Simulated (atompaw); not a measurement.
# europium (Eu): PAW (atompaw) pseudisation with LDA (PW92), scalar-relativistic reference atom.

Input for atompaw 4.2.0.5:

```
Eu 63
LDA-PW scalarrelativistic loggrid 2001 logderivrange -6 5 276
6 6 5 4 0 0
6 0 1
6 1 1
5 2 1
4 3 6
0 0 0
c
c
c
c
v
v
c
c
c
v
v
c
c
v
c
3
2.90 2.60 2.45 2.60
n
n
y
0.05
n
y
0.5
n
custom polynom vanderbiltortho besselshape
4 1 troulliermartins
1.70
2.25
2.30
2.90
2.90
2.90
2.60
PWSCFOUT
UPFDX 0.0125d0 UPFXMIN -7.d0 UPFZMESH 63.d0
END
```

Command:

```bash
atompaw < Eu.input > Eu.log
```

Resulting log (summary file):

```
Completed calculations for Eu (AE)

 Exchange-correlation type: LDA, Perdew-Wang correlation

 Radial integration grid is logarithmic
 r0 =   1.0731559E-04 h =   6.7608823E-03   n =      2001 rmax =   8.0000000E+01

 Scalar relativistic calculation

 AEatom converged in  43 iterations
   nz     =  63.00
   delta  =       8.595541659402E-15

 All Electron Orbital energies:
  n  l      occupancy      energy
  1  0      2.0000000E+00 -3.5523845E+03
  2  0      2.0000000E+00 -5.8392601E+02
  3  0      2.0000000E+00 -1.2897795E+02
  4  0      2.0000000E+00 -2.6057927E+01
  5  0      2.0000000E+00 -3.6486079E+00
  6  0      1.0000000E+00 -3.6387808E-01
  2  1      6.0000000E+00 -5.2053980E+02
  3  1      6.0000000E+00 -1.0925272E+02
  4  1      6.0000000E+00 -1.9554690E+01
  5  1      6.0000000E+00 -2.0580988E+00
  6  1      1.0000000E+00 -1.4549838E-01
  3  2      1.0000000E+01 -8.2819641E+01
  4  2      1.0000000E+01 -1.0490599E+01
  5  2      1.0000000E+00 -2.8066751E-01
  4  3      6.0000000E+00 -7.2420780E-01

 Total energy
   Total                    :   -21672.89731280928390

 ---
 Completed calculations for Eu (SC)

 Exchange-correlation type: LDA, Perdew-Wang correlation

 Radial integration grid is logarithmic
 r0 =   1.0731559E-04 h =   6.7608823E-03   n =      2001 rmax =   8.0000000E+01

 Scalar relativistic calculation

 SCatom converged in   4 iterations
   nz     =  63.00
   delta  =       1.694271139809E-15

 Valence Electron Orbital energies:
  n  l      occupancy      energy
   5  0      2.0000000E+00 -3.6486079E+00
   6  0      1.0000000E+00 -3.6387808E-01
   5  1      6.0000000E+00 -2.0580988E+00
   6  1      1.0000000E+00 -1.4549839E-01
   5  2      1.0000000E+00 -2.8066751E-01

 Total energy
   Total                    :   -21672.89731278450563
   Valence                  :     -526.84171962489654

 PAW parameters:
       lmax =            3
         rc =    2.9129281509840292
        irc =         1511
   rc_shape =    2.6142584642985862
    rc_vloc =    2.4599228096074444
    rc_core =    2.6142584642985862
   Vloc: Norm-conserving Troullier-Martins with l= 4;e=   1.0000E+00
   Projector type: polynomial pseudization + Vanderbilt ortho.
   Bessel compensation charge shape zeroed at   2.6143E+00

 Number of basis functions     7
 No.   n  nodes  l      Energy         Cp coeff         Occ
  1    5    4    0   -0.3648608E+01  0.4816052E+01  0.2000000E+01
  2    6    5    0   -0.3638781E+00  0.3084760E+02  0.1000000E+01
  3    5    3    1   -0.2058099E+01  0.8043739E+00  0.6000000E+01
  4    6    4    1   -0.1454984E+00  0.3549452E+02  0.1000000E+01
  5    5    2    2   -0.2806675E+00  0.1116914E+03  0.1000000E+01
  6  999    3    2    0.5000000E-01  0.8965089E+01  0.0000000E+00
  7  999    1    3    0.5000000E+00  0.9239988E+01  0.0000000E+00

 Eigenvalues of overlap operator (in the basis of projectors):
    1        2.77717052E-01
    2        4.17298483E-01
    3        7.64234261E-01
    4        3.31560669E+01
    5        5.92796101E+01
    6        1.06524846E+03
    7        2.41146731E+03

 Orbital leakage outside PAW augmentation regions
   orb  is_core?  %out_of_sphere
   1 0    T           0.00
   2 0    T           0.00
   3 0    T           0.00
   4 0    T           0.00
   5 0    F           0.45
   6 0    F          77.01
   2 1    T          -0.00
   3 1    T           0.00
   4 1    T           0.00
   5 1    F           2.46
   6 1    F          93.30
   3 2    T           0.00
   4 2    T           0.00
   5 2    F          35.63
   4 3    T           0.57

 Summary of PAW energies
   Total valence energy     :   -526.84171775761877
   Smooth energy            :      4.84704550075209
   One center               :   -531.68876325837084
   Smooth kinetic           :     19.16160019468350
   Vloc energy              :    -12.41638617684020
   Smooth exch-corr         :    -10.35762253165135
   One-center xc            :   -458.04081387290751
```

The run took about 26 s on one core of a shared server CPU.
